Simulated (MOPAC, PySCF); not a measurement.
CH₄B₂O, SMILES `BCB=O` (H–B–C–B torsion 89°, B–C–B–O torsion 0°), neutral singlet in the gas phase. 

Cartesian coordinates (Å):
```xyz
8

B     -1.1101     0.3507     0.0131
C      0.1356    -0.5751    -0.1683
B      1.3817     0.2397     0.1954
O      2.3486     0.8976     0.4856
H     -1.4908     1.0243    -0.8906
H     -1.6607     0.4121     1.0660
H      0.2720    -0.9082    -1.2014
H      0.1238    -1.4410     0.5002
```
Charge 0, multiplicity 1.

All levels are single points at this geometry (B3LYP-D3(BJ)/def2-TZVP); Pople sets use spherical d functions. Orbital energies aren't observables, and empty levels follow the basis.

B3LYP-D3(BJ)/def2-TZVP in PySCF gives gap (eV) = 7.13.

Estimate the gap (eV) from each of these levels: B3LYP/6-311+G** in PySCF; SVWN5/6-31G* in PySCF; HF/6-31G* in PySCF; HF/STO-3G in PySCF; AM1 in MOPAC.


| level | gap (eV) |
|---|---|
| B3LYP/6-311+G** in PySCF | 7.14 |
| SVWN5/6-31G* in PySCF | 5.04 |
| HF/6-31G* in PySCF | 15.19 |
| HF/STO-3G in PySCF | 16.97 |
| AM1 in MOPAC | 12.41 |
